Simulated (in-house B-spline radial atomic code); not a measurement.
The outermost shell (largest non-relativistic mean radius) with and without relativity; Dirac values are averaged over j. Computed with a radial B-spline atomic code at the basis-set limit: non-relativistic Hartree-Fock and Dirac-Hartree-Fock, averages of the configuration (point nuclei without relativity, finite nuclei with it).

For ions that NIST doesn't list, the configuration is carried over from the isoelectronic series.

```csv
ion,configuration,outermost shell,radius non-relativistic (bohr),radius Dirac (bohr),radius change (%),level non-relativistic (eV),level Dirac (eV),spin-orbit splitting (eV)
Cr4+,[Ar] 3d2,3d,1.0115,1.0148,0.32709,-68.814,-68.485,0.11202
Ni4+,[Ar] 3d6,3d,0.83078,0.83359,0.33808,-81.276,-80.811,0.29928
Tc4+,[Kr] 4d3,?,?,?,?,?,?,?
Cd4+,[Kr] 4d8,4d,1.1412,1.1484,0.62837,-72.143,-71.288,0.86323
Pr4+,[Xe] 4f1,5p,1.6427,1.6179,-1.5077,-66.871,-67.655,3.6836
Eu4+,[Xe] 4f5,5p,1.5375,1.5051,-2.1067,-71.456,-72.811,4.8876
Lu4+,[Xe] 4f13,?,?,?,?,?,?,?
Po4+,[Xe] 4f14 5d10 6s2,?,?,?,?,?,?,?
No4+,[Rn] 5f12,6p,1.5681,1.4502,-7.5185,-71.535,-78.809,20.754
Og4+,[Rn] 5f14 6d10 7s2 7p2,7p,2.4347,2.2462,-7.7418,-43.763,-47.431,14.022
```

Fill in the row of Tc4+.

outermost shell: 4d; radius non-relativistic (bohr): 1.4299; radius Dirac (bohr): 1.4407; radius change (%): 0.75659; level non-relativistic (eV): -56.700; level Dirac (eV): -56.05; spin-orbit splitting (eV): 0.35627.

Fill in the row of Lu4+.

outermost shell: 5p; radius non-relativistic (bohr): 1.3769; radius Dirac (bohr): 1.3306; radius change (%): -3.3628; level non-relativistic (eV): -79.651; level Dirac (eV): -82.418; spin-orbit splitting (eV): 8.088.

Fill in the row of Po4+.

outermost shell: 6s; radius non-relativistic (bohr): 2.1288; radius Dirac (bohr): 1.9188; radius change (%): -9.8615; level non-relativistic (eV): -50.824; level Dirac (eV): -57.016.

Timing: 20 timed runs behind this took 0.05 to 2.2 s of wall time each (median 0.58 s), on one thread (processor not recorded).
